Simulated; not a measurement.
All-electron atom: No+ in [Rn] 5f14 7s1. All-electron calculation, scalar-relativistic Kohn-Sham, PBE, spin-polarised, spherical densities, finite nucleus; open shells are filled with parallel spins first (spin-orbit coupling, left out, can overturn this in heavy ions); Fermi nuclear charge, rms radius 5.9 fm (estimated from 0.836 A^(1/3) + 0.57 fm). Program: a radial shooting solver on a logarithmic mesh with Libxc functionals.

Unscreened Slater integrals over Kohn-Sham orbitals (eV). They are taken over the spin-up orbitals.

| integral | value |
|---|---|
| F0(7s,7s) | 7.2137 |
| F0(7s,5f) | 9.1669 |
| G3(7s,5f) | 0.47167 |
| F0(7s,6p) | 8.8581 |
| G1(7s,6p) | 0.97365 |
| F0(7s,6s) | 9.0798 |
| G0(7s,6s) | 0.32312 |
| F0(5f,5f) | 23.680 |
| F2(5f,5f) | 11.570 |
| F4(5f,5f) | 7.5169 |
| F6(5f,5f) | 5.5094 |
| F0(5f,6p) | 17.988 |
| F2(5f,6p) | 7.5903 |
| G2(5f,6p) | 4.8116 |
| G4(5f,6p) | 3.5350 |
| F0(5f,6s) | 21.458 |
| G3(5f,6s) | 6.4656 |
| F0(6p,6p) | 15.689 |
| F2(6p,6p) | 8.5166 |
| F0(6p,6s) | 17.452 |
| G1(6p,6s) | 10.388 |
| F0(6s,6s) | 20.276 |

Run time: the calculation behind this took 0.35 s on one thread (processor not recorded).
